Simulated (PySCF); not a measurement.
B(H)3(AsH3) (AsBH6), SMILES B.[AsH3] (of its parts, which are bonded in the computed structure), neutral, multiplicity 1.

Coordinates come from a PBE0-D3(BJ)/def2-TZVP optimisation.

Method: TDA-CAM-B3LYP/def2-SVPD (PySCF 2.14.0).

Vertical excitations; the highest root listed may be one member of a degenerate set. Gas-phase values at a fixed geometry. State labels are in the subgroup Cs.

### Question
Give excitation energies, oscillator strengths and character. (The exact figures need the calculation; the answer reports its results.)

### Answer

| state | symmetry | energy (eV) | λ (nm) | f | main pairs |
|---|---|---|---|---|---|
| S1 | A' | 7.64 | 162 | 0.073 | HOMO−2→LUMO 89 % |
| S2 | A" | 7.76 | 160 | 0.002 | HOMO−1→LUMO (degenerate set) |
| S3 | A' | 7.76 | 160 | 0.002 | HOMO→LUMO (degenerate set) |
| S4 | A" | 7.97 | 156 | 0.021 | HOMO−2→LUMO+1 (degenerate set) |
| S5 | A' | 7.97 | 156 | 0.021 | HOMO−2→LUMO+2 (degenerate set) |
| S6 | A" | 8.15 | 152 | 0.000 | HOMO→LUMO+1 49 %, HOMO−1→LUMO+2 49 % |
| S7 | A' | 8.24 | 150 | 0.015 | HOMO→LUMO+2, HOMO−1→LUMO+1, HOMO−2→LUMO+2 (degenerate set) |
| S8 | A" | 8.24 | 150 | 0.015 | HOMO−1→LUMO+2, HOMO→LUMO+1, HOMO−2→LUMO+1 (degenerate set) |
| S9 | A" | 8.35 | 148 | 0.061 | HOMO−1→LUMO+3 (degenerate set) |
| S10 | A' | 8.35 | 148 | 0.061 | HOMO→LUMO+3 (degenerate set) |
| T1 | A' | 7.11 | 174 | 0 | HOMO−2→LUMO 84 % |
| T2 | A" | 7.14 | 174 | 0 | HOMO−2→LUMO+1 (degenerate set) |
| T3 | A' | 7.14 | 174 | 0 | HOMO−2→LUMO+2 (degenerate set) |
| T4 | A" | 7.55 | 164 | 0 | HOMO−1→LUMO 72 %, HOMO−2→LUMO+1 15 % |
Triplets are in the Tamm–Dancoff approximation.
